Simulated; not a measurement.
`BN[SiH3]` + `CN[SiH3]` → `BN(C)[SiH3]` + `N[SiH3]` at 500 K and 1 bar (ligand exchange at a B–N bond).

Isolated molecules relaxed with PBE0-D4/def2-TZVP; ΔE leaves out vibrations. CCSD(T)/CBS adds triple-zeta CCSD(T) − MP2 to the extrapolated MP2 energy (def2 sets, frozen cores). This one scheme is used for every species.

```
      species  CCSD(T)/CBS energy (Eh)  H − E (kJ/mol)  S (J/(mol·K))
   `BN[SiH3]`               -372.22946           202.1          342.4
   `CN[SiH3]`               -386.04948           244.7          351.8
`BN(C)[SiH3]`               -411.47782           284.7          385.1
    `N[SiH3]`               -346.80422           161.3          303.9
```

H − E and S are ideal-gas, rigid-rotor, harmonic terms from PBE0-D4/def2-TZVP, for one conformer and one mirror image of each species. 1 Eh = 2625.50 kJ/mol, R = 8.31446 J/(mol·K).

Task: By hand: ΔE, ΔH, ΔS and ΔG.

Result: ΔE = (-411.47782) + (-346.80422) − (-372.22946) − (-386.04948) = -0.00310 Eh = -8.1 kJ/mol. Δ(H − E) = 284.7 + 161.3 − 202.1 − 244.7 = -0.8, so ΔH = -8.9 kJ/mol. ΔS = 385.1 + 303.9 − 342.4 − 351.8 = -5.2 J/(mol·K). ΔG = -8.9 − 500 × (-5.2)/1000 = -6.3 kJ/mol.

Task: By hand: the equilibrium constant, and the temperature at which ΔG would vanish if ΔH and ΔS stayed fixed.

Result: log₁₀ K = −ΔG/(RT ln 10) = 0.7. ΔG = 0 at ΔH/ΔS = 1712 K, though so small a ΔH makes that figure unsure.

The number of gas molecules stays the same, so ΔS is small and ΔH decides. A doubt of 5 kJ/mol in ΔE shifts log₁₀ K by 0.5 here. Other conformers and mirror images would add mixing entropy, several J/(mol·K) or more a flexible species. These are equilibria of isolated gas molecules and say nothing of rates. Largest T1 diagnostic: 0.012 (customary marks: 0.02 for closed shells, 0.045 for open ones).

Wall times of runs on species here (7 to 12 atoms): PBE0-D4/def2-TZVP relaxation (4 runs), 4 to 52 s each; PBE0-D4/def2-TZVP vibrational analysis (4 runs), 15 s to 3.8 min each. They ran on 2 to 4 threads of Arm Neoverse V2 (where recorded). Some hosts were shared with other jobs. The program was a development build.
